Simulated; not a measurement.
The same redistribution along the group B, Al, Ga, In.

Gas-phase electronic energies from the program, PBE0-D4/def2-TZVP geometries. CBS: MP2 limit from def2 TZ/QZ plus the TZ coupled-cluster correction, frozen cores. This one scheme is used for every species. DFT in def2-TZVPP. B3LYP here is the variant with VWN-RPA as its local correlation; programs differ in this. Elements past krypton have def2 core potentials. For Ga, In outer-core shells are correlated without core-valence functions, which leaves a few kJ/mol of doubt a bond. Scalar relativity is left out up to krypton. Each species was taken in one conformer, which may not be the lowest.

| reaction | CCSD(T)/CBS(def2) (kJ/mol) |
| --- | --- |
| `ClB(Cl)Cl` + `C[S][Zn][SH]` → `CSB(Cl)Cl` + `[SH][Zn][Cl]` | -57 |
| `[Cl][Al]([Cl])[Cl]` + `C[S][Zn][SH]` → `C[S][Al]([Cl])[Cl]` + `[SH][Zn][Cl]` | -4 |
| `[Cl][Ga]([Cl])[Cl]` + `C[S][Zn][SH]` → `C[S][Ga]([Cl])[Cl]` + `[SH][Zn][Cl]` | ? |
| `[Cl][In]([Cl])[Cl]` + `C[S][Zn][SH]` → `C[S][In]([Cl])[Cl]` + `[SH][Zn][Cl]` | -34 |

Question: Fill in the missing values. (An estimate is asked.)

Answer: The calculation gave: `[Cl][Ga]([Cl])[Cl]` + `C[S][Zn][SH]` → `C[S][Ga]([Cl])[Cl]` + `[SH][Zn][Cl]`: -35.8 kJ/mol.

Largest T1 diagnostic: 0.014, for `C[S][Zn][SH]`.

Wall-clock times of runs on species here (4 to 8 atoms): PBE0-D4/def2-TZVPP single point (10 runs), 0.55 to 17 s each; PBE0-D4/def2-TZVP vibrational analysis (10 runs), 11 s to 4.3 min each. They ran on 2 to 4 threads of various AMD EPYC and Arm Neoverse processors (where recorded). Some hosts were shared, and the program was a development build.
